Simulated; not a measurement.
All-electron atom: the iron ion Fe+ in [Ar] 3d5 4s1 4f1 (not the ground configuration).

All-electron calculation, Dirac Kohn-Sham, LDA (Slater exchange, Perdew-Wang correlation), spin-unpolarised, spherical densities, point nucleus; open shells fill j = l - 1/2 first. Program: a radial shooting solver on a logarithmic mesh with Libxc functionals.

Energy parts (eV):
part                      energy
total                 -34535.261
kinetic                35001.624
electron-nucleus      -82204.538
Hartree                14098.325
exchange-correlation   -1430.672

Orbitals (lengths in bohr, moments of r in powers of bohr; r(90%) holds 90 % of the orbital's charge):
orbital  occ.  eigenvalue (eV)  r(90%)       <r^4>      <r>     <r^2>
1s1/2       2        -7004.257   0.105  0.00005465  0.05855  0.004611
2s1/2       2        -840.6332   0.415     0.01246   0.2674   0.08447
2p1/2       2        -729.0224   0.384    0.009234   0.2337   0.06726
2p3/2       4        -716.5765   0.388    0.009644   0.2368   0.06889
3s1/2       2        -115.4942    1.21      0.9098   0.8064    0.7504
3p1/2       2         -82.7805    1.30       1.209   0.8416    0.8339
3p3/2       4         -81.1918    1.31       1.261   0.8506    0.8518
3d3/2       4         -28.6764    1.71       3.986    1.009     1.298
3d5/2       1         -28.5012    1.72       4.050    1.013     1.309
4s1/2       1         -19.1926    3.54       66.64    2.406     6.569
4p1/2       0         -12.9648    4.25       138.9    2.854     9.321
4p3/2       0         -12.8249    4.29       143.5    2.878     9.478
4f5/2       1          -2.4973    12.4        9759    8.533     81.28
4f7/2       0          -2.4973    12.4        9759    8.533     81.28
5s1/2       0          -6.1230    8.42        2156    5.895     38.91

The highest occupied level is 4f5/2 at -2.497 eV. The configuration is held as typed, so some empty levels lie below it. Summed over all electrons, <r^2> = 101.5 bohr^2, which gives a Langevin (diamagnetic) susceptibility term of -80.4 x 10^-6 cm^3/mol.

Run time: the run behind this took 0.16 s (wall time) on one thread (processor not recorded).
